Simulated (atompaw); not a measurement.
Pseudopotential generation for Cd: PAW (atompaw), PBE, non-relativistic.

cadmium, PAW, made with atompaw 4.2.0.5 (PBE, non-relativistic). Core [Kr], reference 4d10 5s1.75 5p0.25. Waves: 5s (bound); 5s channel at 0.8 Ry; 5p (bound); 5p channel at 3.05 Ry; 4d (bound); 4d channel at -0.65 Ry. Local part: bessel scheme, radius 2.70 bohr. Core correction: smooth core density matched at 2.05 bohr. Augmentation charge: sinc compensation charge, radius 2.40 bohr; PAW radius 3.00 bohr; waves and projectors: bloechl.

All-electron outer shells of the reference configuration (PBE, non-relativistic, ld1.x):

| shell | level (eV) | outermost node (bohr) | outermost maximum (bohr) |
| --- | --- | --- | --- |
| 4p | -65.66 | 0.44 | 0.85 |
| 4d | -13.11 | 0.42 | 0.98 |
| 5s | -5.58 | 1.10 | 2.44 |
| 5p | -1.52 | 1.21 | 3.33 |

Estimate the cutoffs (Ry, on a coarse ladder) from which the occupation-weighted sum of valence levels, in a spherical-Bessel basis at the reference potential, stays within 10 and 1 mRy of its value at 400 Ry.

25 Ry and 35 Ry.

Does the potential have ghost states?

No extra level below or beside the all-electron valence levels (s, p, d, f tested).

Is the overlap operator S = 1 + Σ q|β⟩⟨β| positive definite (Bessel basis up to 400 Ry)?

Yes: its lowest eigenvalue is 0.37 (s channel).

Which valence shell sets the plane-wave cutoff?

4d: its level needs 25 Ry to come within 1 mRy, against 6 Ry for 5s.

Cost: the atompaw run behind this took 0.44 s on one thread (processor not recorded).
